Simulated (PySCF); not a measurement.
Isomers of C7H4F4OS, one GFN2-xTB conformer each. Single-point energies are computed at PBE0/pcSseg-1 (PySCF, gas phase, no added dispersion term), electronic only.

Question: Rank them by PBE0/pcSseg-1 energy, lowest first (kcal/mol).
A. `[CH3:1][c:2]1[cH:3][c:4]([C:5]([F:6])([F:7])[F:8])[s:9][c:10]1[C:11](=[O:12])[F:13]` with S9–C10–C11–O12 180°
B. `[F:1][c:2]1[cH:3][cH:4][c:5]([SH:6])[c:7]([O:8][C:9]([F:10])([F:11])[F:12])[cH:13]1` with C4–C5–S6–H 180°, C5–C7–O8–C9 -179°

Answer: A (0.0), B (13.3).

As drawn, the lower has a C=O bond, which the higher lacks; the higher has an S–H bond, which the lower lacks. GFN2-xTB itself gives, in the same order: 8.7, 0.0. GFN2-xTB puts Fc1ccc(S)c(OC(F)(F)F)c1 lowest instead.

Which frontier levels, dipoles and rotational constants go with these structures?

| SMILES | HOMO (eV, PBE0/pcSseg-1) | LUMO (eV) | dipole (D) | A, B, C (MHz) |
| --- | --- | --- | --- | --- |
| Cc1cc(C(F)(F)F)sc1C(=O)F | -8.05 | -2.68 | 2.47 | 1466, 415.4, 343.7 |
| Fc1ccc(S)c(OC(F)(F)F)c1 | -6.71 | -1.04 | 1.28 | 849.8, 572.0, 363.3 |

Run times: of two timed runs behind this (PBE0/pcSseg-1 NMR shielding; inputs of 17 atoms), the shorter took 57 s of wall time and the longer 2.7 min, on one thread (processor not recorded).
